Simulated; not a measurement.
Reaction (formal exchange of groups at the Si–N bond): `BN([SiH3])[SiH2]C` + `C1=NC1` → `C[SiH2]C1C=N1` + `BN[SiH3]`

Calculated with an electronic-structure code (gas phase, PBE0-D4/def2-TZVP geometries, no zero-point term in ΔE). CCSD(T)/CBS adds triple-zeta CCSD(T) − MP2 to the extrapolated MP2 energy (def2 sets, frozen cores). Functionals use def2-TZVPP. Each species was taken in one conformer, which may not be the lowest.

```
          level  ΔE (kJ/mol)
     r2SCAN0-D4         54.8
         B2PLYP         50.3
           BLYP         40.1
           PBE0         46.8
        LC-ωPBE         51.0
    HF/def2-SVP         54.9
  HF/def2-TZVPP         58.4
CCSD/def2-TZVPP         56.0
```

What does CCSD(T)/CBS give? (Estimate.)

The program gave: +54.5 kJ/mol. The listed levels differ from it by 0.3, -4.2, -14.4, -7.7, -3.5, 0.4, 3.9, 1.5 kJ/mol.

Largest T1 diagnostic among the species: 0.012.

Leaving LDA and LC-ωPBE aside and taking each functional with its dispersion term where it has one, the values, not all of them listed here, spread over 14.1 kJ/mol, from PBE-D4 to BHLYP-D4. LDA lies +6.2 kJ/mol from PBE without D4. From r2SCAN to r2SCAN0 (25 % exact exchange), in def2-TZVPP and without D4, ΔE moves by +3.3 kJ/mol. At CCSD(T), def2-SVP lies −4.0 kJ/mol from the extrapolated value and def2-TZVPP +0.5 kJ/mol.

CCSD(T)/CBS has its own doubt, a few kJ/mol and more with outer-core shells, so smaller differences from it don't rank the levels.

Wall-clock times of runs on species here (6 to 15 atoms): LC-wPBE/def2-TZVPP single point (4 runs), 1.1 to 4.3 s each on 2 to 4 threads, plus one NVIDIA H100 GPU for one of the runs; PBE0-D4/def2-TZVP vibrational analysis (4 runs), 30 s to 2.6 min each on 2 to 4 threads, plus one NVIDIA H100 GPU for one of the runs. They ran on various AMD EPYC and Arm Neoverse processors (where recorded). Some hosts and some GPUs were shared, and the program was a development build.
